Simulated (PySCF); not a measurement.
Computed with PBE-D3(BJ)/def2-TZVP // PBE0-D3(BJ)/def2-TZVP (PySCF 2.14.0).

```python
import json, numpy as np
from pyscf import gto, dft
from fastk import lowrank_exchange
atoms = """
Si    -2.740559    -0.125062    -0.884882
Si    -0.922615    -1.205868    -0.515695
Si     0.507572    -0.392540     1.111305
Si     2.164483     0.929097     0.122252
H     -3.684118    -0.457653    -1.978589
H     -3.361246     0.669281     0.200537
H     -0.332079    -1.956053    -1.653401
H     -0.317988     0.413807     2.051365
H      1.127986    -1.517824     1.865468
H      3.179618     1.375028     1.116143
H      1.529302     2.123464    -0.494429
H      2.849645     0.144323    -0.940072
"""
def scf(charge, spin, dm0=None):
    mol = gto.M(atom=atoms, basis='def2-tzvp', ecp={}, charge=charge, spin=spin, verbose=4, max_memory=1890)
    mf = dft.KS(mol, xc='pbe').density_fit(auxbasis="def2-universal-jkfit")
    mf.disp = 'd3bj'
    mf.grids.level = 3
    mf.conv_tol = 1e-8
    mf.max_cycle = 60
    mf.kernel(dm0)
    if not mf.converged:
        mf = mf.newton().run(mf.mo_coeff, mf.mo_occ).undo_soscf()
    return mf
mf = scf(0, 0)
lowrank_exchange(mf)  # same exchange matrices as the stock routine, built faster for response steps
e, occ = np.ravel(mf.mo_energy), np.ravel(mf.mo_occ)
ev = 27.211386245988
occupied, empty = np.sort(e[occ > 0]) * ev, np.sort(e[occ == 0]) * ev
print("highest occupied levels (eV):", np.round(occupied[-6:], 3))
print("lowest empty levels (eV):", np.round(empty[:6], 3))
res = dict(converged=bool(mf.converged), energy=mf.e_tot, dispersion=float(mf.get_dispersion()) if mf.do_disp() else 0.0, nlc=bool(mf.do_nlc()), nao=mf.mol.nao, cycles=mf.cycles,
           occupied=occupied[-8:].tolist(), empty=empty[:8].tolist(), dipole=mf.dip_moment().tolist(), s2=float(mf.spin_square()[0]),
           mulliken=mf.mulliken_pop(verbose=3)[1].tolist(), meta_lowdin=mf.mulliken_meta(verbose=3)[1].tolist())
mf.grids = dft.gen_grid.Grids(mf.mol).set(level=1).build()  # coarser grid for the response steps
res["stable_to_uks"] = bool(mf.stability(internal=False, external=True, return_status=True)[3])
json.dump(res, open("result.json", "w"))
```

Output (fastk is a local helper that only speeds up exchange builds; the second block of atomic charges is the meta-Löwdin one):

```
nuclear repulsion = 301.394385500229
number of shells = 84
number of NR pGTOs = 316
number of NR cGTOs = 196
basis = def2-tzvp
ecp = {}

******** <class 'pyscf.df.df_jk.DFRKS'> ********
method = DFRKS
initial guess = minao
damping factor = 0
level_shift factor = 0
DIIS = <class 'pyscf.scf.diis.CDIIS'>
diis_start_cycle = 1
diis_space = 8
diis_damp = 0
SCF conv_tol = 1e-08
SCF conv_tol_grad = None
SCF max_cycles = 60
direct_scf = False
XC library pyscf.dft.libxc version 7.1.2
    S. Lehtola, C. Steigemann, M. J. T. Oliveira, and M. A. L. Marques,  SoftwareX 7, 1–5 (2018)
XC functionals = pbe
    J. P. Perdew, K. Burke, and M. Ernzerhof,  Phys. Rev. Lett. 77, 3865 (1996)
    J. P. Perdew, K. Burke, and M. Ernzerhof,  Phys. Rev. Lett. 78, 1396 (1997)
    J. P. Perdew, K. Burke, and M. Ernzerhof,  Phys. Rev. Lett. 77, 3865 (1996)
    J. P. Perdew, K. Burke, and M. Ernzerhof,  Phys. Rev. Lett. 78, 1396 (1997)
radial grids:
    Treutler-Ahlrichs [JCP 102, 346 (1995); DOI:10.1063/1.469408] (M4) radial grids

becke partition: Becke, JCP 88, 2547 (1988); DOI:10.1063/1.454033
grids dens level: 3
symmetrized grids: False
small_rho_cutoff = 0
Initial guess from minao.
tot grids = 155184
Calc dispersion correction with DFTD3.
Parameters: xc=pbe, version=d3bj, atm=False
init E= -1161.99761024799
  HOMO = -0.217691717515736  LUMO = -0.123158742807396  gap/eV = 2.57237
cycle= 1 E= -1162.1405423508  delta_E= -0.143  |g|= 0.239  |ddm|= 2.59
  HOMO = -0.178959757600451  LUMO = -0.0951881016885068  gap/eV = 2.27954
cycle= 2 E= -1162.14425549649  delta_E= -0.00371  |g|= 0.158  |ddm|= 0.358
  HOMO = -0.197801770521371  LUMO = -0.105105759739487  gap/eV = 2.52239
cycle= 3 E= -1162.14253822825  delta_E= 0.00172  |g|= 0.149  |ddm|= 0.326
  HOMO = -0.194645106056866  LUMO = -0.104614763102552  gap/eV = 2.44985
cycle= 4 E= -1162.15273180194  delta_E= -0.0102  |g|= 0.0378  |ddm|= 0.208
  HOMO = -0.192508178481521  LUMO = -0.10379263398637  gap/eV = 2.41407
cycle= 5 E= -1162.15338084177  delta_E= -0.000649  |g|= 0.007  |ddm|= 0.0487
  HOMO = -0.193496527659073  LUMO = -0.104709928909017  gap/eV = 2.41601
cycle= 6 E= -1162.1534014241  delta_E= -2.06e-05  |g|= 0.00229  |ddm|= 0.0117
  HOMO = -0.193344838493978  LUMO = -0.104526656645087  gap/eV = 2.41687
cycle= 7 E= -1162.1534037744  delta_E= -2.35e-06  |g|= 0.000437  |ddm|= 0.00306
  HOMO = -0.193326168154128  LUMO = -0.104506335374586  gap/eV = 2.41691
cycle= 8 E= -1162.15340384426  delta_E= -6.99e-08  |g|= 0.000102  |ddm|= 0.000535
  HOMO = -0.193322732330746  LUMO = -0.104504302461775  gap/eV = 2.41687
cycle= 9 E= -1162.15340384801  delta_E= -3.75e-09  |g|= 4.86e-05  |ddm|= 0.000145
  HOMO = -0.193322020897215  LUMO = -0.104502943559099  gap/eV = 2.41689
Extra cycle  E= -1162.1534038463  delta_E= 1.71e-09  |g|= 7.91e-05  |ddm|= 0.000129
converged SCF energy = -1162.1534038463
highest occupied levels (eV): [-8.675 -8.374 -8.094 -7.669 -7.146 -5.261]
lowest empty levels (eV): [-2.844 -1.325 -0.756 -0.707 -0.366 -0.317]
Calc dispersion correction with DFTD3.
Parameters: xc=pbe, version=d3bj, atm=False
Dipole moment(X, Y, Z, Debye):  0.05207,  0.11085,  0.06591
 ** Mulliken atomic charges  **
charge of    0Si =     -0.02705
charge of    1Si =     -0.03034
charge of    2Si =      0.01701
charge of    3Si =      0.03621
charge of    4H =      0.01147
charge of    5H =      0.01389
charge of    6H =      0.01323
charge of    7H =     -0.00129
charge of    8H =     -0.00456
charge of    9H =     -0.01273
charge of   10H =     -0.00605
charge of   11H =     -0.00980
 ** Mulliken atomic charges  **
charge of    0Si =      0.09174
charge of    1Si =     -0.02869
charge of    2Si =      0.11735
charge of    3Si =      0.18641
charge of    4H =     -0.03420
charge of    5H =     -0.03591
charge of    6H =     -0.02688
charge of    7H =     -0.04493
charge of    8H =     -0.05109
charge of    9H =     -0.05963
charge of   10H =     -0.05573
charge of   11H =     -0.05843
tot grids = 45424
rhf_real2complex: lowest eigs of H = [0.55803513 0.55879139 0.56100127]
<class 'pyscf.df.df_jk.DFRKS'> wavefunction is stable in the real -> complex stability analysis
rhf_external: lowest eigs of H = [0.03213769 0.11854559 0.13197198]
<class 'pyscf.df.df_jk.DFRKS'> wavefunction is stable in the RHF/RKS -> UHF/UKS stability analysis
```

Cost: about 80 core-seconds (a rough figure).
